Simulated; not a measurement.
Input:

Input:
```yaml
crystal:
  periodic: [false, false, false]
  atoms:
    - {symbol: Cu, position_ang: [-0.00000000, -0.00000000, -0.44364752]}
    - {symbol: F, position_ang: [0.00000000, 0.00000000, 1.42953089]}
basis:
  gaussian:
    orbitals: def2-TZVPD
hamiltonian:
  xc: {name: r2SCANh}
total_charge: -1
magnetization: {spin_polarized: true, initial_magnetization: 1}
output: {forces: true}
```

Problem. Which total energy does the run end on?

Solution. -1740.37215 Eh (r2SCANh/def2-TZVPD). The basis has 88 functions.
